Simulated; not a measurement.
Rg0.5-, 111.5 electrons, occupied as [Rn] 5f14 6d10 7s(up 1, down 0.5) (fractional occupations, a model configuration). All-electron calculation, scalar-relativistic Kohn-Sham, PBE, spin-polarised, spherical densities, point nucleus. Program: a radial shooting solver on a logarithmic mesh with Libxc functionals.

Local quantities along the radius. ELF = 1/(1 + alpha^2) is the electron localisation function; alpha = (tau - tau_W)/tau_unif compares the Pauli kinetic energy density with that of the uniform gas (summed over spins); 4 pi r^2 rho is in e/bohr; r v_xc is r times the local exchange-correlation potential of spin up (hartree bohr); -r V(r) is the screened charge that the Kohn-Sham potential of spin up presents (atomic units). tau is taken from the large components.

| r (bohr) | ELF | alpha | 4 pi r^2 rho | r v_xc | -r V(r) |
|---|---|---|---|---|---|
| 0.001349 | 0.999 | 0.02294 | 88.22 | -0.2488 | 109.8 |
| 0.001583 | 0.999 | 0.02726 | 100.7 | -0.2681 | 109.6 |
| 0.001843 | 0.999 | 0.03261 | 113.1 | -0.2879 | 109.3 |
| 0.002163 | 0.998 | 0.04010 | 126.5 | -0.3102 | 109.1 |
| 0.002518 | 0.998 | 0.04977 | 139.0 | -0.3326 | 108.7 |
| 0.002955 | 0.996 | 0.06394 | 151.3 | -0.3568 | 108.4 |
| 0.003468 | 0.993 | 0.08440 | 161.9 | -0.3813 | 107.9 |
| 0.004037 | 0.987 | 0.1129 | 169.6 | -0.4041 | 107.4 |
| 0.004738 | 0.976 | 0.1582 | 174.4 | -0.4269 | 106.8 |
| 0.005515 | 0.952 | 0.2245 | 175.2 | -0.4466 | 106.2 |
| 0.006472 | 0.900 | 0.3336 | 172.0 | -0.4647 | 105.5 |
| 0.007595 | 0.798 | 0.5039 | 165.4 | -0.4797 | 104.6 |
| 0.008842 | 0.646 | 0.7399 | 157.3 | -0.4914 | 103.7 |
| 0.01038 | 0.474 | 1.053 | 149.4 | -0.5017 | 102.6 |
| 0.01208 | 0.363 | 1.323 | 145.6 | -0.5119 | 101.4 |
| 0.01418 | 0.332 | 1.418 | 148.5 | -0.5328 | 99.95 |
| 0.01664 | 0.389 | 1.253 | 160.6 | -0.5800 | 98.38 |
| 0.01937 | 0.509 | 0.9816 | 179.8 | -0.6490 | 96.71 |
| 0.02273 | 0.648 | 0.7375 | 203.8 | -0.7295 | 94.75 |
| 0.02646 | 0.733 | 0.6033 | 223.3 | -0.7983 | 92.67 |
| 0.03105 | 0.755 | 0.5696 | 232.3 | -0.8523 | 90.24 |
| 0.03614 | 0.703 | 0.6494 | 226.1 | -0.8806 | 87.70 |
| 0.04242 | 0.562 | 0.8835 | 207.4 | -0.8865 | 84.76 |
| 0.04978 | 0.399 | 1.228 | 188.4 | -0.8818 | 81.54 |
| 0.05795 | 0.349 | 1.367 | 183.6 | -0.9046 | 78.24 |
| 0.068 | 0.447 | 1.113 | 198.0 | -1.006 | 74.54 |
| 0.07917 | 0.605 | 0.8086 | 220.3 | -1.133 | 70.80 |
| 0.0929 | 0.693 | 0.6649 | 231.0 | -1.226 | 66.60 |
| 0.109 | 0.645 | 0.7411 | 213.8 | -1.248 | 62.17 |
| 0.1269 | 0.472 | 1.057 | 181.2 | -1.210 | 57.78 |
| 0.1489 | 0.338 | 1.399 | 157.7 | -1.179 | 53.03 |
| 0.1734 | 0.422 | 1.171 | 161.5 | -1.288 | 48.50 |
| 0.2035 | 0.622 | 0.7801 | 177.5 | -1.456 | 43.72 |
| 0.2369 | 0.704 | 0.6491 | 173.6 | -1.535 | 39.23 |
| 0.278 | 0.626 | 0.7736 | 138.5 | -1.481 | 34.64 |
| 0.3262 | 0.392 | 1.245 | 95.52 | -1.332 | 30.23 |
| 0.3798 | 0.294 | 1.548 | 73.84 | -1.248 | 26.23 |
| 0.4457 | 0.475 | 1.052 | 72.54 | -1.392 | 22.33 |
| 0.5188 | 0.636 | 0.7561 | 73.86 | -1.512 | 18.79 |
| 0.6088 | 0.627 | 0.7713 | 65.12 | -1.528 | 15.33 |
| 0.7145 | 0.524 | 0.9526 | 49.58 | -1.455 | 12.26 |
| 0.8318 | 0.446 | 1.115 | 36.37 | -1.373 | 9.758 |
| 0.9761 | 0.454 | 1.096 | 26.95 | -1.322 | 7.555 |
| 1.136 | 0.513 | 0.9735 | 20.81 | -1.296 | 5.817 |
| 1.333 | 0.546 | 0.9120 | 15.57 | -1.257 | 4.311 |
| 1.565 | 0.527 | 0.9476 | 11.18 | -1.201 | 3.110 |
| 1.822 | 0.489 | 1.022 | 7.854 | -1.140 | 2.229 |
| 2.138 | 0.451 | 1.103 | 5.211 | -1.071 | 1.537 |
| 2.489 | 0.410 | 1.199 | 3.360 | -0.9925 | 1.056 |
| 2.921 | 0.346 | 1.375 | 1.966 | -0.8874 | 0.6816 |
| 3.4 | 0.258 | 1.697 | 1.079 | -0.7655 | 0.4107 |
| 3.99 | 0.154 | 2.344 | 0.5143 | -0.6354 | 0.1976 |
| 4.682 | 0.071 | 3.626 | 0.2166 | -0.5361 | 0.05971 |
| 5.451 | 0.026 | 6.146 | 0.08388 | -0.4657 | -0.02608 |
| 6.397 | 0.007 | 12.25 | 0.02644 | -0.3808 | -0.1169 |
| 7.447 | 0.001 | 27.15 | 0.007434 | -0.2824 | -0.2170 |
| 8.739 | 0.000 | 73.36 | 0.001598 | -0.1836 | -0.3162 |

On this mesh the ELF has minima near r = 0.014, 0.058, 0.15, 0.38, 0.83 bohr, which separate the shells, and maxima near 0.031 (0.76), 0.093 (0.69), 0.24 (0.70), 0.52 (0.64), 1.3 (0.55).

Cost: the calculation behind this took 0.59 s of wall time on one thread of Arm Neoverse N1. The host was shared, so the time is rough.
